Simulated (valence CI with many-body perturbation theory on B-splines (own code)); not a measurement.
## At⁵³⁺: electric-dipole lines

Calculated by configuration interaction combined with many-body perturbation theory (CI+MBPT): four valence electrons over a frozen Dirac-Fock core [Ar] 3d10, a basis of 11 s, 11 p, 9 d, 7 f, 5 g, 2 h, 1 i functions for each j, with the one-electron correlation potential Σ1, the two-electron term Σ2, the three-electron term Σ3, Breit, model QED; selected CI, second order for the rest (own B-spline code, finite nucleus).

The last digits are not significant, and no measured levels were compared; by estimate large intervals hold to a few tenths of a per cent, small ones and those within an open d or f shell to about a per cent.

Lines 1 to 50 of 259 in falling wavelength, among levels below 811.60 eV, chosen from the strongest by gf and those to the six lowest levels. Wavelengths and rates use the calculated energies. Electric multipoles are in the length gauge, E1 and E2 with the static RPA response of the core. Weak lines are less certain than strong ones. Lines between different terms over intervals too small for the method are left out, as are lines whose strength nearly cancels. The highest levels of a list are the least certain.

Levels are named by their leading jj configuration (3d3/2^4 stands for four electrons in 3d with j = 3/2), which in mixed levels can hold well under half, so a name can repeat and another be missing. Letters in brackets count levels of one name in rising energy.

| λ vac (nm) | Upper | Lower | A (s⁻¹) | log gf | Branch % |
| --- | --- | --- | --- | --- | --- |
| 88.30 | (4s^2 4p3/2^2) J=2 | (4s^2 4p1/2 4d3/2) J=2 | 3.01e+04 | -4.75 | 0.0 |
| 19.78 | (4s^2 4p3/2^2) J=2 | (4s 4p1/2^2 4p3/2) J=1 | 2.37e+07 | -3.16 | 17.1 |
| 16.78 | (4s^2 4p3/2^2) J=0 | (4s 4p1/2^2 4p3/2) J=1 | 5.48e+07 | -3.64 | 36.2 |
| 15.41 | (4s^2 4p3/2^2) J=2 | (4s 4p1/2^2 4p3/2) J=2 | 3.11e+07 | -3.26 | 22.4 |
| 12.24 | (4s 4p1/2 4p3/2 4d3/2) J=3 [a] | (4s^2 4p3/2 4d3/2) J=2 | 6.48e+09 | -0.99 | 6.1 |
| 11.53 | (4s 4p1/2 4p3/2 4d5/2) J=4 [a] | (4s^2 4p3/2 4d5/2) J=4 | 4.48e+09 | -1.09 | 44.2 |
| 11.37 | (4s 4p1/2^2 4d3/2) J=2 | (4s^2 4p1/2 4d3/2) J=1 | 1.37e+10 | -0.88 | 15.2 |
| 11.36 | (4s 4p1/2 4p3/2 4d3/2) J=4 | (4s^2 4p3/2 4d3/2) J=3 | 1.52e+10 | -0.58 | 26.9 |
| 10.81 | (4s 4p1/2 4p3/2 4d5/2) J=4 [b] | (4s^2 4p3/2 4d5/2) J=3 | 7.32e+09 | -0.94 | 1.3 |
| 10.34 | (4s 4p1/2 4p3/2 4d3/2) J=2 [b] | (4s^2 4p3/2 4d3/2) J=2 | 1.66e+10 | -0.88 | 1.1 |
| 10.33 | (4s 4p1/2 4p3/2 4d5/2) J=5 | (4s^2 4p3/2 4d5/2) J=4 | 2.30e+10 | -0.39 | 100.0 |
| 10.27 | (4s 4p1/2^2 4p3/2) J=2 | (4s^2 4p1/2 4p3/2) J=2 | 1.79e+10 | -0.85 | 46.2 |
| 10.16 | (4s 4p1/2^2 4f5/2) J=2 | (4s^2 4p1/2 4f5/2) J=2 | 1.00e+10 | -1.11 | 1.7 |
| 10.15 | (4s 4p1/2 4p3/2 4d5/2) J=3 [a] | (4s^2 4p3/2 4d5/2) J=2 | 1.37e+10 | -0.83 | 1.8 |
| 10.13 | (4s 4p1/2 4p3/2 4d3/2) J=1 [b] | (4s^2 4p3/2 4d3/2) J=0 | 1.54e+10 | -1.15 | 0.5 |
| 10.12 | (4s 4p1/2 4p3/2 4d5/2) J=4 [c] | (4s^2 4p3/2 4d5/2) J=3 | 1.57e+10 | -0.66 | 1.0 |
| 10.09 | (4s 4p1/2^2 4f5/2) J=3 | (4s^2 4p1/2 4f5/2) J=2 | 2.80e+10 | -0.52 | 6.7 |
| 10.07 | (4s 4p1/2 4p3/2^2) J=3 | (4s^2 4p3/2^2) J=2 | 2.17e+10 | -0.64 | 5.0 |
| 10.06 | (4s 4p1/2^2 4d5/2) J=3 | (4s^2 4p1/2 4d5/2) J=3 | 1.92e+10 | -0.69 | 4.0 |
| 10.06 | (4s 4p1/2 4p3/2 4d3/2) J=2 [c] | (4s^2 4p3/2 4d3/2) J=1 | 1.28e+10 | -1.01 | 0.4 |
| 10.04 | (4p1/2^2 4p3/2^2) J=2 | (4s 4p1/2 4p3/2^2) J=1 [b] | 9.53e+09 | -1.14 | 0.6 |
| 10.00 | (4s 4p1/2 4p3/2 4d3/2) J=3 [b] | (4s^2 4p3/2 4d3/2) J=2 | 7.83e+09 | -1.09 | 0.3 |
| 9.970 | (4s 4p1/2^2 4d5/2) J=3 | (4s^2 4p1/2 4d5/2) J=2 | 2.69e+10 | -0.55 | 5.6 |
| 9.895 | (4p1/2^2 4p3/2^2) J=2 | (4s 4p1/2 4p3/2^2) J=2 [b] | 2.03e+10 | -0.83 | 1.2 |
| 9.886 | (4s 4p1/2 4p3/2 4d3/2) J=1 [c] | (4s^2 4p3/2 4d3/2) J=1 | 2.60e+10 | -0.94 | 1.0 |
| 9.846 | (4s 4p1/2^2 4p3/2) J=2 | (4s^2 4p1/2 4p3/2) J=1 | 2.08e+10 | -0.82 | 53.8 |
| 9.832 | (4s 4p1/2^2 4f7/2) J=4 | (4s^2 4p1/2 4f7/2) J=4 | 2.20e+10 | -0.54 | 7.3 |
| 9.814 | (4s 4p1/2^2 4f7/2) J=4 | (4s^2 4p1/2 4f7/2) J=3 | 3.61e+10 | -0.33 | 12.0 |
| 9.780 | (4s 4p1/2 4p3/2 4d3/2) J=3 [c] | (4s^2 4p3/2 4d3/2) J=3 | 2.34e+10 | -0.63 | 1.0 |
| 9.761 | (4s 4p1/2 4p3/2 4d5/2) J=1 [c] | (4s^2 4p3/2 4d5/2) J=1 | 2.37e+10 | -0.99 | 1.7 |
| 9.732 | (4s 4p1/2^2 4d3/2) J=1 | (4s^2 4p1/2 4d3/2) J=2 | 4.18e+10 | -0.75 | 46.3 |
| 9.712 | (4s 4p1/2 4p3/2 4d5/2) J=3 [b] | (4s^2 4p3/2 4d5/2) J=2 | 1.20e+10 | -0.93 | 1.1 |
| 9.702 | (4s 4p1/2 4p3/2 4d5/2) J=1 [a] | (4s^2 4p3/2 4d5/2) J=2 | 1.79e+10 | -1.12 | 1.8 |
| 9.690 | (4s 4p1/2 4p3/2^2) J=1 [a] | (4s^2 4p3/2^2) J=0 | 1.79e+10 | -1.12 | 1.3 |
| 9.650 | (4s 4p1/2 4p3/2 4d5/2) J=2 [c] | (4s^2 4p3/2 4d5/2) J=1 | 2.86e+10 | -0.70 | 1.5 |
| 9.579 | (4s 4p1/2^2 4f5/2) J=2 | (4s^2 4p1/2 4f5/2) J=3 | 4.22e+10 | -0.54 | 7.1 |
| 9.546 | (4s 4p1/2^2 4f7/2) J=3 | (4s^2 4p1/2 4f7/2) J=4 | 4.25e+10 | -0.39 | 12.6 |
| 9.528 | (4s 4p1/2^2 4f7/2) J=3 | (4s^2 4p1/2 4f7/2) J=3 | 1.38e+10 | -0.88 | 4.1 |
| 9.517 | (4s 4p1/2^2 4f5/2) J=3 | (4s^2 4p1/2 4f5/2) J=3 | 2.59e+10 | -0.61 | 6.2 |
| 9.488 | (4s 4p1/2 4p3/2 4d5/2) J=2 [b] | (4s^2 4p3/2 4d5/2) J=2 | 2.42e+10 | -0.79 | 2.8 |
| 9.391 | (4s 4p1/2^2 4d3/2) J=2 | (4s^2 4p1/2 4d3/2) J=2 | 2.98e+10 | -0.71 | 33.2 |
| 9.327 | (4s 4p1/2^2 4d5/2) J=2 | (4s^2 4p1/2 4d5/2) J=3 | 4.64e+10 | -0.52 | 9.2 |
| 9.260 | (4s 4p1/2 4p3/2 4d5/2) J=3 [d] | (4s^2 4p3/2 4d5/2) J=3 | 2.77e+10 | -0.60 | 1.2 |
| 9.250 | (4s 4p1/2^2 4d5/2) J=2 | (4s^2 4p1/2 4d5/2) J=2 | 1.27e+10 | -1.09 | 2.5 |
| 9.102 | (4s 4p1/2 4p3/2 4d5/2) J=4 [b] | (4s^2 4p3/2 4d5/2) J=4 | 1.52e+10 | -0.77 | 2.7 |
| 9.080 | (4s 4p1/2 4p3/2 4d5/2) J=2 [d] | (4s^2 4p3/2 4d5/2) J=3 | 3.69e+10 | -0.64 | 1.3 |
| 9.058 | (4p1/2^2 4p3/2^2) J=0 | (4s 4p1/2 4p3/2^2) J=1 [a] | 7.85e+10 | -1.02 | 4.9 |
| 8.950 | (4s 4p1/2^2 4p3/2) J=1 | (4s^2 4p1/2 4p3/2) J=2 | 5.92e+10 | -0.67 | 5.3 |
| 8.908 | (4s 4p1/2 4p3/2^2) J=1 [a] | (4s^2 4p3/2^2) J=2 | 1.95e+10 | -1.16 | 1.4 |
| 8.780 | (4s 4p1/2 4p3/2^2) J=2 [b] | (4s^2 4p3/2^2) J=2 | 3.46e+10 | -0.70 | 1.7 |

Time and hardware: the run behind this took 5.5 min of wall time on one thread of Intel Xeon Platinum 8259CL (Skylake/Cascade Lake). The host was shared with other jobs, which can slow a run.
